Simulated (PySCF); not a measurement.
## Spinor energies of Lr¹⁰¹⁺ (lawrencium, charge +101)

Start: 1s2. Calculated with PySCF 2.14 in an even-tempered Gaussian basis (15 s from 51 bohr⁻², ratio 2.6; 13 p from 67 bohr⁻², ratio 2.6; 6 d from 68 bohr⁻², ratio 2.8; 3 f from 2800 bohr⁻², ratio 2.8): generalised Hartree-Fock with the X2C-1e Hamiltonian and a Gaussian nucleus; spin-orbit coupling (SO) screened by Boettger's factors.

| spinor shell | electrons | ε, screened SO (eV) | weight of nominal j (screened SO) | rms radius, screened SO (bohr) |
| --- | --- | --- | --- | --- |
| 1s1/2 | 2 | -170718.3 | 1.000 | 0.0126 |

```tsv
quantity	screened SO
E (hartree)	-12643.42287
M_J	0
⟨J²⟩	0.000
⟨L²⟩	0.000
⟨S²⟩	0.000
```

Breit and QED terms are absent; they matter most for the inner s and p1/2 levels.

Densities and radii are taken from the X2C orbitals without a picture-change correction, which distorts them close to the nucleus.
